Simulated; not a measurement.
`F[CH2][AlH2]` + `[OH][GaH2]` → `[OH][GaH][CH2][AlH2]` + H–F  (formal exchange of groups at a C–F bond)

Isolated molecules relaxed with PBE0-D4/def2-TZVP; ΔE leaves out vibrations. CBS: MP2 limit from def2 TZ/QZ plus the TZ coupled-cluster correction, frozen cores. This one scheme is used for every species. DFT in def2-TZVPP. For Ga outer-core shells are correlated without core-valence functions, which leaves a few kJ/mol of doubt a bond. Scalar relativity is left out up to krypton. One conformer a species, not always the lowest.

CCSD(T)/CBS gives -1.52 eV.

(1) Another level gave -1.46 eV. Which?
A. PBE/def2-TZVPP
B. B2PLYP/def2-TZVPP
C. HF/def2-TZVPP
D. CCSD(T)/def2-TZVPP

Largest T1 diagnostic among the species: 0.015.

Results:

(1) D. CCSD(T)/def2-TZVPP -1.46, B2PLYP -1.31, HF/def2-TZVPP -1.10, PBE -1.25 eV.

From PBE to PBE0 (25 % exact exchange), in def2-TZVPP and without D4, ΔE moves by −0.07 eV. In def2-TZVPP, CCSD(T) changes the Hartree–Fock value by −0.36 eV (the triples alone add −0.04 eV) and MP2 changes it by −0.52 eV.

CCSD(T)/CBS has its own doubt, a few kJ/mol and more with outer-core shells, so smaller differences from it don't rank the levels.

Wall times of runs on species here (2 to 10 atoms): PBE0-D4/def2-TZVPP single point (4 runs), 0.15 to 5 s each on 2 to 4 threads; PBE0-D4/def2-TZVP vibrational analysis (3 runs), 1.2 to 75 s each on 2 threads. They ran on Arm Neoverse N1 or Arm Neoverse V1 (where recorded). Some hosts were shared with other jobs. The program was a development build.
